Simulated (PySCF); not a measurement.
Isomers of C7H16NP, mass 145.102 u with the commonest isotopes. The calculation used PBE0/pcSseg-1 in PySCF (dipole) on a GFN2-xTB geometry, gas phase. One conformer each, none proved a minimum here; rigid rotors.

**Question.** Order these by rotational constant C, smallest first.
A. `[CH2:1]=[C:2]([CH3:3])[P:4]([NH:5][CH3:6])[CH:7]([CH3:8])[CH3:9]` with C1–C2–P4–N5 -137°, C2–P4–N5–C6 76°, C2–P4–C7–C8 -63°
B. `[CH3:1][CH2:2][C@@H:3]1[C@H:4]([CH3:5])[CH2:6][P@@:7]1([CH3:8])=[NH:9]` with C1–C2–C3–C4 171°, C2–C3–C4–C5 -20°, C3–C4–C6–P7 13°, C4–C6–P7–C8 97°, C2–C3–P7–C6 138°
C. `[CH2:1]=[CH:2][CH2:3][P:4]([CH2:5][CH2:6][CH3:7])[NH:8][CH3:9]` with C1–C2–C3–P4 108°, C2–C3–P4–C5 -174°, C3–P4–C5–C6 -80°, P4–C5–C6–C7 -175°, C3–P4–N8–C9 173°
D. `[CH3:1][CH2:2][P:3]1(=[N:4][CH3:5])[CH2:6][CH2:7][CH2:8][CH2:9]1` with C1–C2–P3–N4 -50°, C2–P3–C6–C7 -95°, P3–C6–C7–C8 -38°, C6–C7–C8–C9 52°, C7–C8–C9–P3 -39°
E. `[CH3:1][NH:2][P:3]1[CH2:4][CH2:5][CH2:6][CH2:7][CH2:8][CH2:9]1` with C1–N2–P3–C4 180°, N2–P3–C4–C5 177°, P3–C4–C5–C6 36°, C4–C5–C6–C7 54°, C5–C6–C7–C8 -101°
F. `[CH2:1]=[CH:2][CH2:3][P:4]([CH3:5])[CH2:6][N:7]([CH3:8])[CH3:9]` with C1–C2–C3–P4 -114°, C2–C3–P4–C5 167°, C3–P4–C6–N7 163°, P4–C6–N7–C8 68°

**Answer.** C (583.9 MHz), F (685.6 MHz), E (762.4 MHz), A (840.7 MHz), D (911.1 MHz), B (950.6 MHz).

**Question.** Order these by rotational constant A, largest first.
A. `[CH3:1][NH:2][P:3]1[CH2:4][CH2:5][CH:6]([CH3:7])[CH2:8][CH2:9]1` with C1–N2–P3–C4 178°, N2–P3–C4–C5 -156°, P3–C4–C5–C6 65°, C4–C5–C6–C7 176°, C5–C6–C8–C9 62°
B. `[CH3:1][CH2:2][C@@H:3]1[C@H:4]([CH3:5])[CH2:6][P@@:7]1([CH3:8])=[NH:9]` with C1–C2–C3–C4 171°, C2–C3–C4–C5 -20°, C3–C4–C6–P7 13°, C4–C6–P7–C8 97°, C2–C3–P7–C6 138°
C. `[CH2:1]=[CH:2][CH2:3][P:4]([CH2:5][CH2:6][CH3:7])[NH:8][CH3:9]` with C1–C2–C3–P4 108°, C2–C3–P4–C5 -174°, C3–P4–C5–C6 -80°, P4–C5–C6–C7 -175°, C3–P4–N8–C9 173°
D. `[CH2:1]=[CH:2][CH2:3][P:4]([CH3:5])[CH2:6][N:7]([CH3:8])[CH3:9]` with C1–C2–C3–P4 -114°, C2–C3–P4–C5 167°, C3–P4–C6–N7 163°, P4–C6–N7–C8 68°
E. `[CH2:1]=[C:2]([CH3:3])[P:4]([NH:5][CH3:6])[CH:7]([CH3:8])[CH3:9]` with C1–C2–P4–N5 -137°, C2–P4–N5–C6 76°, C2–P4–C7–C8 -63°
F. `[CH3:1][NH:2][P:3]1[CH2:4][CH2:5][CH2:6][CH2:7][CH2:8][CH2:9]1` with C1–N2–P3–C4 180°, N2–P3–C4–C5 177°, P3–C4–C5–C6 36°, C4–C5–C6–C7 54°, C5–C6–C7–C8 -101°

**Answer.** A (3252 MHz), F (2403 MHz), D (1843 MHz), C (1791 MHz), E (1565 MHz), B (1491 MHz).

**Question.** Order these by radius of gyration √(Σ m r²/M), smallest first.
A. `[CH3:1][CH2:2][C@@H:3]1[C@H:4]([CH3:5])[CH2:6][P@@:7]1([CH3:8])=[NH:9]` with C1–C2–C3–C4 171°, C2–C3–C4–C5 -20°, C3–C4–C6–P7 13°, C4–C6–P7–C8 97°, C2–C3–P7–C6 138°
B. `[CH2:1]=[CH:2][CH2:3][P:4]([CH3:5])[CH2:6][N:7]([CH3:8])[CH3:9]` with C1–C2–C3–P4 -114°, C2–C3–P4–C5 167°, C3–P4–C6–N7 163°, P4–C6–N7–C8 68°
C. `[CH3:1][NH:2][P:3]1[CH2:4][CH2:5][CH2:6][CH2:7][CH2:8][CH2:9]1` with C1–N2–P3–C4 180°, N2–P3–C4–C5 177°, P3–C4–C5–C6 36°, C4–C5–C6–C7 54°, C5–C6–C7–C8 -101°
D. `[CH3:1][NH:2][P:3]1[CH2:4][CH2:5][CH:6]([CH3:7])[CH2:8][CH2:9]1` with C1–N2–P3–C4 178°, N2–P3–C4–C5 -156°, P3–C4–C5–C6 65°, C4–C5–C6–C7 176°, C5–C6–C8–C9 62°
E. `[CH3:1][CH2:2][P:3]1(=[N:4][CH3:5])[CH2:6][CH2:7][CH2:8][CH2:9]1` with C1–C2–P3–N4 -50°, C2–P3–C6–C7 -95°, P3–C6–C7–C8 -38°, C6–C7–C8–C9 52°, C7–C8–C9–P3 -39°
F. `[CH2:1]=[CH:2][CH2:3][P:4]([CH2:5][CH2:6][CH3:7])[NH:8][CH3:9]` with C1–C2–C3–P4 108°, C2–C3–P4–C5 -174°, C3–P4–C5–C6 -80°, P4–C5–C6–C7 -175°, C3–P4–N8–C9 173°
G. `[CH2:1]=[C:2]([CH3:3])[P:4]([NH:5][CH3:6])[CH:7]([CH3:8])[CH3:9]` with C1–C2–P4–N5 -137°, C2–P4–N5–C6 76°, C2–P4–C7–C8 -63°

**Answer.** A (2.065 Å), E (2.110 Å), G (2.157 Å), C (2.193 Å), D (2.307 Å), B (2.361 Å), F (2.493 Å).

```
                       SMILES  point group  Ia (u·Å²)  Ib (u·Å²)  Ic (u·Å²)      κ  μa (D)  μb (D)  μc (D)
               C=CCP(C)CN(C)C           C1     274.18     606.04     737.17  -0.74    0.28    0.58    0.88
CC[C@@H]1[C@H](C)C[P@@]1(C)=N           C1     338.96     366.64     531.66   0.58    3.30    0.07    0.23
                CNP1CCC(C)CC1           C1     155.39     649.61     739.65  -0.93    0.24    0.27    0.61
             C=C(C)P(NC)C(C)C           C1     322.83     425.67     601.14  -0.04    0.07    0.49    0.74
                 C=CCP(CCC)NC           C1     282.14     656.00     865.60  -0.69    0.17    0.16    0.39
                  CNP1CCCCCC1           C1     210.29     522.30     662.87  -0.75    0.19    0.28    0.44
               CCP1(=NC)CCCC1           C1     283.17     454.26     554.69  -0.54    1.60    1.98    1.69
```

Time and hardware: 7 timed runs behind this (PBE0/pcSseg-1 NMR shielding; inputs of 25 atoms) took 54 s to 2.6 min of wall time each (median 70 s), on one thread of Arm Neoverse V1 or Arm Neoverse V2 (where recorded). Some hosts were shared with other jobs.
